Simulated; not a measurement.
Calculated with an electronic-structure code (gas phase, PBE0-D4/def2-TZVP geometries, no zero-point term in ΔE). CCSD(T)/CBS adds triple-zeta CCSD(T) − MP2 to the extrapolated MP2 energy (def2 sets, frozen cores). Functionals use def2-TZVPP. B3LYP here is the variant with VWN-RPA as its local correlation; programs differ in this. Scalar relativity is left out up to krypton. Each species was taken in one conformer, which may not be the lowest.

Consider the isomerisation: `B[CH](C)[ZnH]` → `[BH2][Zn][CH2]C`.

`B[CH](C)[ZnH]`:

```xyz
11

B    -1.061   -0.681   -0.722
C    -0.321   -0.122    0.439
C     0.088    1.327    0.600
Zn    1.215   -1.208   -0.410
H    -1.444   -1.826   -0.696
H    -1.177   -0.056   -1.744
H    -0.358   -0.672    1.388
H     1.061    1.466    1.083
H    -0.642    1.849    1.226
H     0.111    1.840   -0.364
H     2.528   -1.917   -0.801
```

`[BH2][Zn][CH2]C`:

Cartesian coordinates in Å:
```
B 1.067 -2.773 -0.607
Zn 0.329 -0.832 -0.533
C -0.366 1.004 -0.461
C -0.618 1.557 0.943
H 2.086 -3.105 -0.065
H 0.510 -3.660 -1.195
H 0.340 1.653 -0.994
H -1.292 1.041 -1.047
H -1.349 0.958 1.493
H 0.295 1.573 1.546
H -1.001 2.583 0.920
```

```
             level  ΔE (kJ/mol)  difference from CCSD(T)/CBS
            PBE-D4         93.9                          8.4
         r2SCAN-D4         95.4                          9.9
           PBE0-D4         92.6                          7.1
          B3LYP-D4         87.2                          1.7
           ωB97X-V         82.6                         -2.9
           ωB97M-V         89.4                          3.9
            B2PLYP         84.7                         -0.8
               PBE         90.0                          4.5
            r2SCAN         94.6                          9.1
              PBE0         89.3                          3.8
             B3LYP         80.8                         -4.7
     HF/def2-TZVPP         71.7                        -13.8
    MP2/def2-TZVPP         92.5                          7.0
SCS-MP2/def2-TZVPP         86.6                          1.1
   CCSD/def2-TZVPP         84.2                         -1.3
CCSD(T)/def2-TZVPP         89.0                          3.5
     HF/def2-QZVPP         72.0                        -13.5
    MP2/def2-QZVPP         90.6                          5.1
SCS-MP2/def2-QZVPP         84.7                         -0.8
      HF/CBS(def2)         72.0                        -13.5
     MP2/CBS(def2)         89.0                          3.5
    CCSD/CBS(def2)         80.7                         -4.8
       CCSD(T)/CBS         85.5                            0
```

Largest T1 diagnostic among the species: 0.014.

In def2-TZVPP, CCSD(T) changes the Hartree–Fock value by +17.3 kJ/mol (the triples alone add +4.8 kJ/mol) and MP2 by +20.9 kJ/mol. The D4 term adds +6.4 kJ/mol with B3LYP and +3.3 kJ/mol with PBE0; it sums over pairs of atoms, weighted by their polarisabilities, and B3LYP, whose exchange is more repulsive, gets the larger term.

Wall times of runs on species here (11 atoms): PBE-D4/def2-TZVPP single point (2 runs), 2.4 to 2.8 s each; PBE0-D4/def2-TZVPP single point (2 runs), 2.9 to 3.4 s each; r2SCAN-D4/def2-TZVPP single point (2 runs), 4.6 to 5.5 s each; wB97X-V/def2-TZVPP single point (2 runs), 7.5 to 8.5 s each; wB97M-V/def2-TZVPP single point (2 runs), 11 to 13 s each; PBE0-D4/def2-TZVP relaxation (2 runs), 29 to 50 s each. They ran on 4 threads of Arm Neoverse V2. The hosts were shared, and the program was a development build.
